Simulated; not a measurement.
These are the eigenvalues of the occupied orbitals of an atom or ion with whole-number occupations (hartree). Method: scalar-relativistic Kohn-Sham, BLYP, spin-polarised, spherical densities, finite nucleus; Fermi nuclear charge, rms radius of each element as measured or else 0.836 A^(1/3) + 0.57 fm; computed with a radial shooting solver on a logarithmic mesh with Libxc functionals.

| orbital | eigenvalue |
|---|---|
| 1s down | -6244.387 |
| 1s up | -6244.386 |
| 2s up | -1244.393 |
| 2s down | -1244.389 |
| 2p up | -964.8771 |
| 2p down | -964.8740 |
| 3s up | -330.0936 |
| 3s down | -330.0925 |
| 3p up | -254.9550 |
| 3p down | -254.9539 |
| 3d up | -204.7230 |
| 3d down | -204.7208 |
| 4s up | -92.68724 |
| 4s down | -92.68451 |
| 4p up | -68.31941 |
| 4p down | -68.31697 |
| 4d up | -49.18236 |
| 4d down | -49.17944 |
| 4f up | -30.73282 |
| 4f down | -30.73005 |
| 5s up | -23.87921 |
| 5s down | -23.87245 |
| 5p up | -15.88635 |
| 5p down | -15.88049 |
| 5d up | -9.08955 |
| 5d down | -9.08376 |
| 6s up | -5.12346 |
| 6s down | -5.09268 |
| 6p up | -3.13650 |
| 6p down | -3.07957 |
| 5f up | -2.86513 |
| 5f down | -2.85015 |
| 6d up | -1.58094 |

Which element is it, and in what charge state? The configuration may be excited. Open shells, if any, are filled with parallel spins first.

Answer. Z = 107, bohrium, charge +4: Bh4+ in [Rn] 5f14 6d3. The list shows which subshells hold electrons but not how many an open one holds; the 1s level, -6244.4 hartree, gives Z - s = 111.8 by -(Z - s)^2/2, which with screening and relativity narrows Z to a few neighbours, and the depths of the outer levels then fix element, charge and occupations together.

Cost: the run behind this took 0.4 s of wall time on one thread (processor not recorded).
